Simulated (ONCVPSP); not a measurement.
**Pseudopotential generation for Xe: ONCV, PW91, fully relativistic.**

```json
{
 "Element": "xenon",
 "Generator": "ONCVPSP 4.0.1",
 "Type": "optimised norm-conserving Vanderbilt (ONCV)",
 "Functional": "PW91",
 "Relativity": "fully relativistic",
 "Frozen core": "[Ar] 3d10",
 "Valence charge": "26",
 "Reference configuration": "4s2 4p6 4d10 5s2 5p6",
 "Partial waves": "4s+5s: rc 1.25 bohr, ncon 4, nbas 8, qcut 12.3 1/bohr, 2 projectors; 4p+5p: rc 1.10 bohr, ncon 4, nbas 9, qcut 13.5 1/bohr, 2 projectors; 4d: rc 1.25 bohr, ncon 4, nbas 8, qcut 12.6 1/bohr, 2 projectors, debl 4 Ha; f scattering state at 0.04 Ha: rc 1.30 bohr, ncon 3, nbas 7, qcut 8.9 1/bohr, 2 projectors, debl 1 Ha",
 "Local potential": "polynomial inside 1.00 bohr (lpopt 5, dvloc0 0 Ha)",
 "Core correction": "none"
}
```

Open shells are filled in proportion to 2j + 1.

All-electron outer shells of the reference configuration (PW91, scalar-relativistic, ld1.x):

```tsv
shell	level (eV)	outermost node (bohr)	outermost maximum (bohr)
3p	-916.93	0.12	0.27
3d	-653.82	–	0.23
4s	-197.48	0.36	0.66
4p	-141.30	0.36	0.69
4d	-59.44	0.34	0.75
5s	-19.81	0.85	1.63
5p	-8.28	0.92	1.91
```

Task: Does the generator finish with these settings?

Result: Yes, a potential is produced and its reference levels are reproduced.

Task: Estimate the cutoffs (Ha) at which the residual kinetic energy of the hardest occupied pseudo-wave falls to 1 and 0.1 mHa per electron.

Result: 62 Ha and 73 Ha.

Task: What does a ghost test show?

Result: No bound ghost flagged; no localised positive-energy state flagged.

Task: Tests: 4s2 4p6 4d10 5s2 5p5; 4s2 4p6 4d10 5s2 5p4; 4s2 4p6 4d10 5s2 5p3; 4s2 4p6 4d10 5s1 5p6. Which has the largest error in its energy relative to the reference configuration, and how large is it?

Result: 4s2 4p6 4d10 5s2 5p3, with +5.6 meV (all-electron minus pseudo) on +66.32 eV.

Time and hardware: the ONCVPSP run behind this needed 6.8 s of wall time on one thread (processor not recorded).
